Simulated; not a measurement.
Consider the ligand exchange at a B–C bond: `BC#CC` + `[OH][GeH2][F]` → `B[O][GeH2][F]` + `C#CC`.

Isolated molecules relaxed with PBE0-D4/def2-TZVP; ΔE leaves out vibrations. CBS: MP2 limit from def2 TZ/QZ plus the TZ coupled-cluster correction, frozen cores. This one scheme is used for every species. DFT in def2-TZVPP. For Ge outer-core shells are correlated without core-valence functions, which leaves a few kJ/mol of doubt a bond. Scalar relativity is left out up to krypton. Each species was taken in one conformer, which may not be the lowest.

CCSD(T)/CBS gives -0.83 eV.

(1) Another level gave -0.73 eV. Which?
A. revPBE/def2-TZVPP
B. PBE-QIDH/def2-TZVPP
C. BLYP-D4/def2-TZVPP
D. CAM-B3LYP/def2-TZVPP

Largest T1 diagnostic among the species: 0.013.

Answers

(1) C. BLYP-D4 -0.73, CAM-B3LYP -0.83, revPBE -0.63, PBE-QIDH -0.78 eV.

From BLYP to BHLYP (50 % exact exchange), in def2-TZVPP and without D4, ΔE moves by −0.10 eV. Leaving LDA and LC-ωPBE aside and taking each functional with its dispersion term where it has one, the values, not all of them listed here, spread over 0.18 eV, from CAM-B3LYP-D4 to revPBE-D4. LDA lies −0.06 eV from PBE without D4.

CCSD(T)/CBS has its own doubt, a few kJ/mol and more with outer-core shells, so smaller differences from it don't rank the levels.

Wall-clock times of runs on species here (6 to 9 atoms): revPBE-D4/def2-TZVPP single point (4 runs), 0.6 to 2.5 s each; PBE0-D4/def2-TZVP vibrational analysis (4 runs), 21 s to 2 min each. They ran on 2 to 4 threads of various AMD EPYC and Arm Neoverse processors. The hosts were shared with other jobs. The program was a development build.
